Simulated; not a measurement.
Ionisation ladder of molybdenum, from Mo I to Mo XXII. Each ion is in the ground configuration listed by NIST, and IE = E(next ion) - E(this ion). Calculated with a radial shooting solver on a logarithmic mesh with Libxc functionals: scalar-relativistic Kohn-Sham, PBEsol, spin-polarised, spherical densities, finite nucleus; open shells are filled with parallel spins first (spin-orbit coupling, left out, can overturn this in heavy ions); Fermi nuclear charge, rms radius 4.4091 fm.

| species | configuration | E (hartree) | IE, Delta-SCF (eV) | -e(HOMO) (eV) | HOMO | IE, NIST (eV) | kind | error (eV) |
|---|---|---|---|---|---|---|---|---|
| Mo I | [Kr] 4d5 5s1 | -4046.55105 | 7.498 | 4.574 | 4d up | 7.092 | exp. | +0.405 |
| Mo II | [Kr] 4d5 | -4046.27552 | 16.529 | 11.422 | 4d up | 16.2 | semi-emp. | +0.369 |
| Mo III | [Kr] 4d4 | -4045.66809 | 27.809 | 21.920 | 4d up | 27.1 | semi-emp. | +0.679 |
| Mo IV | [Kr] 4d3 | -4044.64613 | 40.422 | 33.919 | 4d up | 40.3 | semi-emp. | +0.092 |
| Mo V | [Kr] 4d2 | -4043.16065 | 54.114 | 47.108 | 4d up | 54.42 | semi-emp. | -0.303 |
| Mo VI | [Kr] 4d1 | -4041.17200 | 68.701 | 61.277 | 4d up | 68.827 | exp. | -0.126 |
| Mo VII | [Kr] | -4038.64730 | 126.23 | 117.14 | 4p | 125.64 | semi-emp. | +0.6 |
| Mo VIII | [Ar] 3d10 4s2 4p5 | -4034.00851 | 144.66 | 135.44 | 4p down | 144 | exp. | +1.1 |
| Mo IX | [Ar] 3d10 4s2 4p4 | -4028.69220 | 163.22 | 153.99 | 4p down | 164.1 | exp. | -0.9 |
| Mo X | [Ar] 3d10 4s2 4p3 | -4022.69398 | 188.18 | 178.17 | 4p up | 186 | semi-emp. | +1.9 |
| Mo XI | [Ar] 3d10 4s2 4p2 | -4015.77834 | 208.44 | 198.33 | 4p up | 209 | theory | -0.9 |
| Mo XII | [Ar] 3d10 4s2 4p1 | -4008.11826 | 228.69 | 218.65 | 4p up | 230.3 | semi-emp. | -1.6 |
| Mo XIII | [Ar] 3d10 4s2 | -3999.71423 | 280.12 | 269.81 | 4s | 279.1 | semi-emp. | +1.0 |
| Mo XIV | [Ar] 3d10 4s1 | -3989.41987 | 304.51 | 293.99 | 4s up | 302.60 | exp. | +1.9 |
| Mo XV | [Ar] 3d10 | -3978.22944 | 543.29 | 518.05 | 3d | 544.0 | semi-emp. | -0.7 |
| Mo XVI | [Ar] 3d9 | -3958.26379 | 595.00 | 569.03 | 3d down | 591 | theory | +4.0 |
| Mo XVII | [Ar] 3d8 | -3936.39795 | 648.12 | 621.47 | 3d down | 646 | theory | +2.1 |
| Mo XVIII | [Ar] 3d7 | -3912.57990 | 702.56 | 675.28 | 3d down | 702 | theory | +0.6 |
| Mo XIX | [Ar] 3d6 | -3886.76114 | 758.20 | 730.36 | 3d down | 758 | theory | +0.2 |
| Mo XX | [Ar] 3d5 | -3858.89777 | 832.03 | 802.55 | 3d up | 829 | theory | +3.0 |
| Mo XXI | [Ar] 3d4 | -3828.32110 | 892.25 | 862.10 | 3d up | 890 | theory | +2.2 |
| Mo XXII | [Ar] 3d3 | -3795.53164 | 953.76 | 922.98 | 3d up | 953 | theory | +0.8 |

Reference values: NIST Atomic Spectra Database (exp. = measured, semi-emp. = semi-empirical, theory = theoretical value adopted there). Errors are taken from the NIST values before rounding. The ionisation energy per charge of the ion left behind rises most, in proportion, at Mo XV ([Ar] 3d10), from 21.751 to 36.220 eV. Against the entries that are not theoretical the mean signed error is +0.8 % and the largest +5.7 %. Open shells are spherical and high-spin; term and fine-structure splittings are not resolved.

Timing: 23 timed runs behind this took 0.17 to 0.29 s of wall time each (median 0.24 s), on one thread (processor not recorded).
